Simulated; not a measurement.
Reactions of CH$_{9}$BSiSn, SMILES `[BH2][SnH]([CH3])[SiH3]`.

Program: an electronic-structure code. Geometries: PBE0-D4/def2-TZVP. ΔE: electronic, gas phase. CBS: MP2 limit from def2 TZ/QZ plus the TZ coupled-cluster correction, frozen cores. This one scheme is used for every species. DFT in def2-TZVPP. def2 core potentials past Kr. For Br, Ge, Mg, Sn outer-core shells are correlated without core-valence functions, which leaves a few kJ/mol of doubt a bond. Scalar relativity is left out up to krypton. One conformer a species, not always the lowest.

```csv
reaction,PBE-D4 (kJ/mol),CCSD/CBS(def2) (kJ/mol),ωB97X-V (kJ/mol),CCSD(T)/CBS(def2) (kJ/mol)
`[BH2][SnH]([CH3])[SiH3]` + `O[Si]Br` → `[SiH3]O[Si]Br` + `[BH2][SnH2][CH3]`,-42,-67,-67,-63
`[BH2][SnH]([CH3])[SiH3]` + `CBS` → `BSBC` + `[CH3][SnH2][SiH3]`,-82,-79,-85,-80
`[BH2][SnH]([CH3])[SiH3]` + `BCOC` → `BC([SiH3])OC` + `[BH2][SnH2][CH3]`,32,44,37,40
`[BH2][SnH]([CH3])[SiH3]` + `OCCO` → `BOCCO` + `[CH3][SnH2][SiH3]`,-148,-149,-155,-149
`[BH2][SnH]([CH3])[SiH3]` + `C=C(N)Br` → `C=C(Br)N[SiH3]` + `[BH2][SnH2][CH3]`,-1,-18,-19,-16
`[BH2][SnH]([CH3])[SiH3]` + `[OH][Mg][O][SiH3]` → `C[O][Mg][O][SiH3]` + `[BH2][SnH2][SiH3]`,76,83,73,85
`[BH2][SnH]([CH3])[SiH3]` + `CO[SiH](O)O` → `CO[SiH](O)O[SiH3]` + `[BH2][SnH2][CH3]`,-47,-73,-73,-68
`[BH2][SnH]([CH3])[SiH3]` + `[OH][Al]([Cl])[Cl]` → `[SiH3][O][Al]([Cl])[Cl]` + `[BH2][SnH2][CH3]`,-49,-77,-77,-72
`[BH2][SnH]([CH3])[SiH3]` + `[SH][GeH3]` → `B[S][GeH3]` + `[CH3][SnH2][SiH3]`,-112,-102,-109,-105
`[BH2][SnH]([CH3])[SiH3]` + `N#C[SiH3]` → `B[SiH2]C#N` + `[CH3][SnH2][SiH3]`,5,11,4,12
```

Largest T1 diagnostic: 0.014, for `[BH2][SnH2][SiH3]`.

Wall-clock times of runs on species here (4 to 14 atoms): PBE-D4/def2-TZVPP single point (24 runs), 0.7 to 8.5 s each on 2 to 4 threads, plus one NVIDIA H100 GPU for one of the runs; PBE0-D4/def2-TZVP vibrational analysis (18 runs), 17 s to 2.8 min each on 2 to 4 threads, plus one NVIDIA H100 GPU for one of the runs. They ran on various AMD EPYC, Arm Neoverse and Intel Xeon processors (where recorded). Some hosts and some GPUs were shared, so the times are rough. The program was a development build.
